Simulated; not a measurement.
Reactions of CH$_{8}$AlNOSi (`C[NH][AlH][O][SiH3]`).

Isolated molecules relaxed with PBE0-D4/def2-TZVP; ΔE leaves out vibrations. CBS: MP2 limit from def2 TZ/QZ plus the TZ coupled-cluster correction, frozen cores. For As, Br, Sc outer-core shells are correlated without core-valence functions, which leaves a few kJ/mol of doubt a bond. Scalar relativity is left out up to krypton. Each species was taken in one conformer, which may not be the lowest.

(1) Order these by ΔE at CCSD(T)/CBS, lowest first. (Estimate.)
A. `C[NH][AlH][O][SiH3]` + `CCO[SiH3]` → `[SiH3][O][AlH][O][SiH3]` + `CCNC`
B. `C[NH][AlH][O][SiH3]` + `FC(F)(F)Br` → `[SiH3][O][AlH][Br]` + `CNC(F)(F)F`
C. `C[NH][AlH][O][SiH3]` + `[OH][Sc]([Cl])[Cl]` → `[SiH3][O][Sc]([Cl])[Cl]` + `C[NH][AlH][OH]`
D. `C[NH][AlH][O][SiH3]` + `CB(C)N` → `CB(C)N[SiH3]` + `C[NH][AlH][OH]`
E. `C[NH][AlH][O][SiH3]` + `[AlH2][S][SiH3]` → `[SiH3][AlH][S][SiH3]` + `C[NH][AlH][OH]`
F. `C[NH][AlH][O][SiH3]` + `[AsH3]` → `[SiH3][AsH2]` + `C[NH][AlH][OH]`
G. `C[NH][AlH][O][SiH3]` + `C[SiH2]BS` → `C[SiH2][AlH][O][SiH3]` + `CNBS`
H. `C[NH][AlH][O][SiH3]` + `CCSC` → `[CH3][AlH][O][SiH3]` + `CNCSC`

Largest T1 diagnostic: 0.015, for `[OH][Sc]([Cl])[Cl]`.

## Answers

(1) B (-142.7 kJ/mol), A (-93.0 kJ/mol), G (-34.9 kJ/mol), C (+2.9 kJ/mol), D (+73.5 kJ/mol), F (+82.6 kJ/mol), E (+102.6 kJ/mol), H (+112.1 kJ/mol).

Wall times of runs on species here (4 to 15 atoms): PBE0-D4/def2-TZVP relaxation (22 runs), 1.4 s to 3 min each; PBE0-D4/def2-TZVP vibrational analysis (19 runs), 4.7 s to 4.8 min each. They ran on 2 to 4 threads of various AMD EPYC, Arm Neoverse and Intel Xeon processors (where recorded). Some hosts were shared, and the program was a development build.
